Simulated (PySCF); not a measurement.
# A survey of ¹⁹F NMR shifts

All values are calculated (PySCF): geometry: GFN2-xTB, PBE0/pcSseg-1 with gauge-including orbitals. Rapidly exchanging positions averaged, relativity neglected, a single conformation, gas phase.

Shieldings were converted by a linear fit to measured shifts: ¹⁹F: δ = 146.13 − 0.903σ +14.6 on sp3 carbon (rms 6.0 ppm, 223 shifts, 7.0 ppm with the 5 outliers that the fit left out vs CFCl3, solution or neat liquid). A few per cent of atoms miss by over 2 rms, more outside the fitted compound classes.

**Question.** Give the ¹⁹F shifts of `COC1=C(Cl)C(F)=CC1`, `C/C(=C/CC(F)(F)F)CF`, `Fc1ccc2c(c1)[C@@H]2OC(F)F`, `C/C(=C/CF)CC(F)(F)F`.

**Answer.** 
```tsv
compound	environment	δ (ppm)
COC1=C(Cl)C(F)=CC1	vinylic fluorine	-121.3
[CH3:1]/[C:2](=[CH:3]/[CH2:4][C:5]([F:6])([F:7])[F:8])[CH2:9][F:10]	F6/7/8: fluorine of a CF3 group (×3)	-68.7
[CH3:1]/[C:2](=[CH:3]/[CH2:4][C:5]([F:6])([F:7])[F:8])[CH2:9][F:10]	F10: fluorine on an sp3 carbon	-212.8
[F:1][c:2]1[cH:3][cH:4][c:5]2[c:6]([cH:7]1)[C@@H:8]2[O:9][CH:10]([F:11])[F:12]	F11: fluorine of a CF2 group	-81.0
[F:1][c:2]1[cH:3][cH:4][c:5]2[c:6]([cH:7]1)[C@@H:8]2[O:9][CH:10]([F:11])[F:12]	F12: fluorine of a CF2 group	-85.0
[F:1][c:2]1[cH:3][cH:4][c:5]2[c:6]([cH:7]1)[C@@H:8]2[O:9][CH:10]([F:11])[F:12]	F1: aryl fluorine	-105.4
[CH3:1]/[C:2](=[CH:3]/[CH2:4][F:5])[CH2:6][C:7]([F:8])([F:9])[F:10]	F8/9/10: fluorine of a CF3 group (×3)	-66.4
[CH3:1]/[C:2](=[CH:3]/[CH2:4][F:5])[CH2:6][C:7]([F:8])([F:9])[F:10]	F5: fluorine on an sp3 carbon	-223.2
```

Run times: 4 timed runs behind this (PBE0/pcSseg-1 NMR shielding; inputs of 15 to 18 atoms) needed 31 s to 2 min of wall time each, on one thread (processor not recorded).
